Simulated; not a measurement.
All-electron atom: Ga2+ in [Ar] 3d10 4s1. Calculated with a radial shooting solver on a logarithmic mesh with Libxc functionals: Dirac Kohn-Sham, LDA (Slater exchange, Perdew-Wang correlation), spin-unpolarised, spherical densities, finite nucleus; Fermi nuclear charge, rms radius 3.9973 fm.

Spin-orbit splittings of the eigenvalues, e(l+1/2) - e(l-1/2), with zeta = 2 splitting/(2l+1) and mean radii in bohr:

[
 {"shell": "2p", "occ.": "6", "splitting (eV)": "27.60", "zeta (eV)": "18.40", "<r> j=l-1/2": "0.1885", "<r> j=l+1/2": "0.1920"},
 {"shell": "3p", "occ.": "6", "splitting (eV)": "3.638", "zeta (eV)": "2.425", "<r> j=l-1/2": "0.6725", "<r> j=l+1/2": "0.6834"},
 {"shell": "3d", "occ.": "10", "splitting (eV)": "0.4678", "zeta (eV)": "0.1871", "<r> j=l-1/2": "0.7952", "<r> j=l+1/2": "0.8010"}
]

The run behind this took 0.08 s of wall time on one thread of Arm Neoverse V2. The host was shared with other jobs, which can slow a run.
